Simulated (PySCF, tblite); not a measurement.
Isomers of [C6H12N2]+ (charge +1 and doublet state), one GFN2-xTB conformer each. Single-point energies are computed at B3LYP/pcH-1 (PySCF, gas phase, no added dispersion term), electronic only. GFN2-xTB treats the open shell by occupation alone, and not every SCF solution was tested for stability.

Question: Rank them by B3LYP/pcH-1 energy, lowest first (kJ/mol).
A. `C1C[N+]2CCN1CC2` [radical]
B. `[H]/[N:5]=[C:4]1/[CH2:3][C@@H:2]([CH3:1])[C@@H:7]([NH2+:8])[CH2:6]1` (charge +1 and doublet state) with C6–C7–N8–H -65° and 96°, C1–C2–C3–C4 -93°, C2–C3–C4–N5 170°, C3–C4–C6–C7 -14°, C4–C6–C7–N8 156°

Answer: A (0.0), B (29.8).

As drawn, the higher has an N–H bond, which the lower lacks. GFN2-xTB itself gives, in the same order: 0.0, 169.7. Both levels put the same isomer lowest.

What happens when harmonic zero-point energies from GFN2-xTB frequencies are added?

```tsv
SMILES	ZPE (kJ/mol)	electronic (kJ/mol)	with ZPE (kJ/mol)
C1C[N+]2CCN1CC2	471.5	0.0	0.0
[H]/N=C1/C[C@@H](C)[C@@H]([NH2+])C1	451.1	29.8	9.4
```

The zero-point energies span 20.4 kJ/mol. The order is unchanged.

Wall time of the runs with 20 atoms in the input: PySCF (2 runs), 96 s to 2.2 min each. They ran on one thread of Arm Neoverse V1. The hosts were shared with other jobs, which can slow a run.
